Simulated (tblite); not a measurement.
Species: C4H9AsOS.
Numbering: `[CH3:1][AsH:2][CH2:3][C@H:4]([SH:5])[CH:6]=[O:7]` (hydrogens: H8, H9, H10 on C1; H11 on As2; H12, H13 on C3; H14 on C4; H15 on S5; H16 on C6)

Computed with GFN2-xTB (tblite), gas phase: L-BFGS steps from a force-field or distance-geometry start until the largest atomic force falls under 0.01 eV/Å.

Step 23: E = -620.1630 eV
```
atom  x, y, z in Å  |  force x, y, z in eV/Å
C1      2.5876   -0.1268    0.9387    0.031   0.020  -0.018
As2     0.7352   -0.8256    1.0118    0.025  -0.020  -0.007
C3     -0.0116    0.6089   -0.1545   -0.031   0.051  -0.022
C4     -1.3480    0.2382   -0.7432    0.057  -0.028   0.022
S5     -2.1564    1.6591   -1.6412    0.051  -0.016  -0.028
C6     -2.3587   -0.1383    0.3057    0.028   0.044  -0.023
O7     -2.1295   -0.1707    1.4805    0.003  -0.036  -0.072
H8      2.5781    0.9231    1.2356    0.018  -0.038   0.023
H9      3.0186   -0.2095   -0.0569   -0.029   0.046   0.011
H10     3.2271   -0.6681    1.6348   -0.018   0.001  -0.007
H11     0.9406   -1.7792   -0.1456   -0.036  -0.036   0.016
H12    -0.1364    1.4893    0.4846    0.038   0.024  -0.039
H13     0.6954    0.8489   -0.9562   -0.004   0.003   0.078
H14    -1.2536   -0.5773   -1.4712   -0.069   0.037   0.008
H15    -1.0340    2.3558   -1.8282   -0.057  -0.048   0.019
H16    -3.3621   -0.3513   -0.1063   -0.008  -0.005   0.038
```

Step 24: E = -620.1642 eV
```
atom  x, y, z in Å  |  force x, y, z in eV/Å
C1      2.5869   -0.1271    0.9379    0.016   0.006  -0.007
As2     0.7357   -0.8257    1.0123   -0.008   0.024   0.020
C3     -0.0093    0.6123   -0.1542   -0.032   0.015  -0.014
C4     -1.3449    0.2391   -0.7419    0.012  -0.011   0.019
S5     -2.1559    1.6569   -1.6452    0.036  -0.042  -0.013
C6     -2.3559   -0.1393    0.3052   -0.001   0.048  -0.009
O7     -2.1286   -0.1775    1.4800    0.028  -0.031  -0.050
H8      2.5732    0.9208    1.2396    0.032  -0.020   0.026
H9      3.0161   -0.2044   -0.0583   -0.017   0.043  -0.001
H10     3.2263   -0.6706    1.6320   -0.004   0.002  -0.008
H11     0.9335   -1.7776   -0.1431   -0.021  -0.061  -0.020
H12    -0.1312    1.4942    0.4838    0.031   0.012  -0.051
H13     0.6955    0.8472   -0.9588    0.015   0.015   0.082
H14    -1.2526   -0.5781   -1.4679   -0.049   0.034  -0.002
H15    -1.0358    2.3554   -1.8279   -0.031  -0.028   0.013
H16    -3.3606   -0.3490   -0.1050   -0.007  -0.006   0.014
```

Q: Estimate the geometry and energy of step 25. (The exact step hangs on the optimiser's Hessian estimate; all steps are aligned on step 24, rigid shifts and turns removed.)

A: E = -620.1651 eV, largest force 0.077 eV/Å
```
atom  x, y, z in Å  |  force x, y, z in eV/Å
C1      2.5865   -0.1272    0.9374   -0.005  -0.006   0.003
As2     0.7360   -0.8252    1.0128   -0.030   0.044   0.034
C3     -0.0082    0.6150   -0.1539   -0.017  -0.022   0.004
C4     -1.3424    0.2396   -0.7406   -0.030   0.013   0.003
S5     -2.1549    1.6542   -1.6483    0.004  -0.053  -0.009
C6     -2.3539   -0.1393    0.3045   -0.024   0.032   0.004
O7     -2.1273   -0.1831    1.4789    0.043  -0.023  -0.015
H8      2.5704    0.9188    1.2431    0.040   0.000   0.030
H9      3.0132   -0.2000   -0.0595   -0.001   0.038  -0.014
H10     3.2256   -0.6725    1.6300    0.009  -0.001  -0.011
H11     0.9279   -1.7774   -0.1419   -0.012  -0.068  -0.033
H12    -0.1266    1.4986    0.4821    0.018   0.009  -0.049
H13     0.6961    0.8458   -0.9590    0.035   0.024   0.064
H14    -1.2528   -0.5781   -1.4656   -0.027   0.020  -0.011
H15    -1.0377    2.3546   -1.8275    0.001  -0.006   0.007
H16    -3.3596   -0.3474   -0.1038   -0.006  -0.001  -0.007
```

The energy changes by -0.0009 eV. The first-order estimate −F·Δx gives -0.0012 eV and the mean of the old and new forces, exact on a quadratic surface, -0.0009 eV. The step makes an angle of 65° with the force vector and moves no atom by more than 0.007 Å.

The cost below is that of the whole relaxation. The run took 0.94 s of wall time on an Arm Neoverse V1 with one thread, shared host.
